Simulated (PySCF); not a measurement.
# Spinor energies of Np(59+) (neptunium, charge +59)

Start: [Ar] 3d10 4s2 4p4; 4p1/2 filled at m_j = -1/2, +1/2; 4p3/2 filled at m_j = +1/2, +3/2. Calculated with PySCF 2.14 in an even-tempered Gaussian basis (16 s from 10 bohr⁻², ratio 2.8; 14 p from 13 bohr⁻², ratio 2.8; 8 d from 24 bohr⁻², ratio 2.8; 4 f from 57 bohr⁻², ratio 3): generalised Hartree-Fock with the X2C-1e Hamiltonian and a Gaussian nucleus; one run each with spin-orbit coupling (SO) switched off, then screened by Boettger's factors.

| spinor shell | electrons | ε, spin-free (eV) | ε, screened SO (eV) | weight of nominal j (screened SO) | rms radius, screened SO (bohr) |
| --- | --- | --- | --- | --- | --- |
| 1s1/2 | 2 | -122931.2 | -122839.2 | 1.000 | 0.0150 |
| 2s1/2 | 2 | -26068.9 | -26036.6 | 1.000 | 0.0608 |
| 2p1/2 | 2 | -22237.8 | -25228.1 | 1.000 | 0.0509 |
| 2p3/2 | 4 | -22237.8 | -21174.2 | 1.000 | 0.0605 |
| 3s1/2 | 2 | -9109.6 | -9096.3 | 1.000 | 0.154 |
| 3p1/2 | 2 | -8022.0 | -8742.7 | 1.000 | 0.145 |
| 3p3/2 | 4 | -8022.0 | -7753.1 | 1.000 | 0.163 |
| 3d3/2 | 4 | -7104.0 | -7217.3 | 1.000 | 0.141 |
| 3d5/2 | 6 | -7104.0 | -7015.9 | 1.000 | 0.145 |
| 4s1/2 | 2 | -4333.5 | -4329.0 | 1.000 | 0.321 |
| 4p1/2 | 2 | -3952.2 | -4185.1 | 1.000 | 0.311 |
| 4p3/2 | 2 | -3952.2 | -3863.1 | 1.000 | 0.333 |

| quantity | spin-free | screened SO |
| --- | --- | --- |
| E (hartree) | -25881.13417 | -25978.92497 |
| M_J | 2 | 2 |
| ⟨J²⟩ | 6.000 | 6.001 |
| ⟨L²⟩ | 2.000 | 3.451 |
| ⟨S²⟩ | 2.000 | 1.525 |

Each row is a mean over spinors that exchange with the open shell spreads.

Breit and QED terms are absent; they matter most for the inner s and p1/2 levels.

Densities and radii are taken from the X2C orbitals without a picture-change correction, which distorts them close to the nucleus.

Without spin-orbit coupling the j labels of p, d and f shells carry no meaning; the spin-free column gives the mean over the occupied spinors of each nl shell.

Time and hardware: of two timed runs behind this, the shorter took 6.2 s of wall time and the longer 13 s, on one thread of Arm Neoverse V2. The hosts were shared with other jobs. Work shared with other runs, such as the integrals, isn't counted.
